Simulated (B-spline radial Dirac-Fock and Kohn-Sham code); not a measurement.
Magnetic form factor of the 5f shell of Md⁸⁺

System: mendelevium as Md⁸⁺ in the configuration [Rn] 5f7.

Model: Dirac-Fock densities. Program: an atomic code on a B-spline grid. ⟨j_K⟩ is the integral of the 5f radial density with the spherical Bessel function j_K(4πsr), s = sin θ/λ.

Hund's rules give S = 7/2, L = 0, J = 7/2 for 5f7, so g = 2.000, and the dipole approximation is F = ⟨j0⟩ + C₂⟨j2⟩ with C₂ = (2 − g)/g = 0.000.

```csv
s (Å⁻¹),⟨j0⟩,⟨j2⟩,⟨j4⟩,⟨j6⟩,F (dipole)
0,1.0000,0.0000,0.0000,0.0000,1.0000
0.05,0.9830,0.0068,0.0000,0.0000,0.9830
0.1,0.9335,0.0262,0.0003,0.0000,0.9335
0.15,0.8565,0.0556,0.0013,0.0000,0.8565
0.2,0.7588,0.0910,0.0039,0.0001,0.7588
0.25,0.6488,0.1281,0.0087,0.0004,0.6488
0.3,0.5345,0.1629,0.0160,0.0010,0.5345
0.35,0.4233,0.1920,0.0258,0.0022,0.4233
0.4,0.3207,0.2132,0.0378,0.0042,0.3207
0.45,0.2306,0.2255,0.0512,0.0071,0.2306
0.5,0.1551,0.2290,0.0652,0.0110,0.1551
0.6,0.0485,0.2133,0.0912,0.0217,0.0485
0.7,-0.0066,0.1773,0.1099,0.0350,-0.0066
0.8,-0.0252,0.1334,0.1187,0.0487,-0.0252
0.9,-0.0224,0.0909,0.1176,0.0606,-0.0224
1,-0.0096,0.0552,0.1087,0.0694,-0.0096
1.1,0.0055,0.0283,0.0947,0.0742,0.0055
1.2,0.0186,0.0103,0.0783,0.0752,0.0186
1.4,0.0333,-0.0049,0.0459,0.0677,0.0333
1.6,0.0340,-0.0035,0.0212,0.0531,0.0340
```

Radial moments of the shell: ⟨r²⟩ = 0.9327, ⟨r⁴⟩ = 1.425, ⟨r⁶⟩ = 3.319 in powers of bohr.

Values without a named source are computed, but for edge energies of neutral atoms, which are taken from tables.
